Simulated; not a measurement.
Consider the ligand exchange at the Si–S bond: `BCS[SiH](F)Cl` + `[NH2][GeH2][Cl]` → `F[SiH](Cl)[NH][GeH2][Cl]` + `BCS`.

Isolated molecules relaxed with PBE0-D4/def2-TZVP; ΔE leaves out vibrations. CBS: MP2 limit from def2 TZ/QZ plus the TZ coupled-cluster correction, frozen cores. Functionals use def2-TZVPP. B3LYP here is the variant with VWN-RPA as its local correlation; programs differ in this. For Ge outer-core shells are correlated without core-valence functions, which leaves a few kJ/mol of doubt a bond. Scalar relativity is left out up to krypton. One conformer a species, not always the lowest. Close contacts that the SMILES don't draw, and that count in the energies: S···B 2.11 Å in `BCS[SiH](F)Cl`.

| level | ΔE (kJ/mol) | difference from CCSD(T)/CBS |
| --- | --- | --- |
| PBE-D4 | 39.2 | 27.0 |
| r2SCAN-D4 | 25.6 | 13.4 |
| PBE0-D4 | 27.4 | 15.2 |
| B3LYP-D4 | 7.7 | -4.5 |
| ωB97X-V | 6.9 | -5.3 |
| ωB97M-V | 12.7 | 0.5 |
| B2PLYP | 7.7 | -4.5 |
| PBE | 37.1 | 24.9 |
| r2SCAN | 25.4 | 13.2 |
| PBE0 | 25.8 | 13.6 |
| B3LYP | 3.9 | -8.3 |
| HF/def2-TZVPP | -40.3 | -52.5 |
| MP2/def2-TZVPP | 19.3 | 7.1 |
| SCS-MP2/def2-TZVPP | 6.0 | -6.2 |
| CCSD/def2-TZVPP | -1.0 | -13.2 |
| CCSD(T)/def2-TZVPP | 9.6 | -2.6 |
| HF/def2-QZVPP | -41.8 | -54.0 |
| MP2/def2-QZVPP | 20.3 | 8.1 |
| SCS-MP2/def2-QZVPP | 6.7 | -5.5 |
| HF/CBS(def2) | -42.0 | -54.2 |
| MP2/CBS(def2) | 21.9 | 9.7 |
| CCSD/CBS(def2) | 1.7 | -10.5 |
| CCSD(T)/CBS | 12.2 | 0 |

Largest T1 diagnostic among the species: 0.012.

The D4 term adds +3.8 kJ/mol with B3LYP and +1.6 kJ/mol with PBE0; it sums over pairs of atoms, weighted by their polarisabilities, and B3LYP, whose exchange is more repulsive, gets the larger term. From PBE to PBE0 (25 % exact exchange), in def2-TZVPP and without D4, ΔE moves by −11.3 kJ/mol.

CCSD(T)/CBS has its own doubt, a few kJ/mol and more with outer-core shells, so smaller differences from it don't rank the levels.

Wall-clock times of runs on species here (7 to 11 atoms): PBE-D4/def2-TZVPP single point (4 runs), 1.9 to 4.1 s each on 2 to 4 threads, plus one NVIDIA H100 GPU for one of the runs; PBE0-D4/def2-TZVP vibrational analysis (3 runs), 62 s to 4.2 min each on 2 to 4 threads. They ran on AMD EPYC 7R13 or Arm Neoverse V1 (where recorded). Some hosts and some GPUs were shared, so the times are rough. The program was a development build.
